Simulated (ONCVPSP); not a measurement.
**Cutoff test, La (Z = 57), ONCV**

La, optimised norm-conserving Vanderbilt (ONCV), made with ONCVPSP 4.0.1 (PBE, scalar-relativistic). Core [Kr] 4d10, reference 5s2 5p6 5d1 6s1 6p1. Waves: 5s+6s: rc 2.75 bohr, ncon 3, nbas 7, qcut 5.1 1/bohr, 2 projectors; 5p+6p: rc 2.35 bohr, ncon 4, nbas 8, qcut 6.8 1/bohr, 2 projectors; 5d: rc 2.80 bohr, ncon 4, nbas 8, qcut 3.3 1/bohr, 2 projectors, debl 2.1 Ha; f scattering state at 0.4 Ha: rc 2.70 bohr, ncon 4, nbas 9, qcut 4.4 1/bohr, 2 projectors, debl 0.5 Ha. Local part: polynomial inside 2.10 bohr (lpopt 2, dvloc0 0 Ha). Core correction: none.

In the f channel the program set the typed energies aside and used -0.200, 0.300 Ha.

Q: For each optimised wave give the share of its norm inside rc, the residual kinetic energy above qcut (Ha) and the cutoffs (Ha) for errors of 10, 1, 0.1 and 0.01 mHa per electron.

A:

```tsv
wave	norm inside rc	residual KE	10 mHa	1 mHa	0.1 mHa	0.01 mHa
5s	0.977	1.2e-07	4.9	7.5	9.2	10.6
6s	0.111	9.3e-08	2.2	6.8	8.9	10.5
5p	0.830	1.7e-08	8.4	12.6	15.5	17.9
6p	0.033	1.7e-09	2.7	9.1	13.3	16.3
5d	0.549	9.6e-04	3.9	5.5	16.7	28.9
d projector 2	0.256	1.5e-02	5.7	8.0	21.8	36.0
f projector 1	0.965	3.1e-02	19.9	46.3	58.6	88.5
f projector 2	0.085	1.9e-02	10.7	29.7	56.4	63.4
```

The occupied waves need 13 Ha and 17 Ha for 1 and 0.1 mHa. The cutoffs count occupied waves only; projector 1 of the f channel, the hardest unoccupied one, needs 46 Ha at the loose tolerance.

The ONCVPSP run behind this needed 4.7 s of wall time on one thread (processor not recorded).
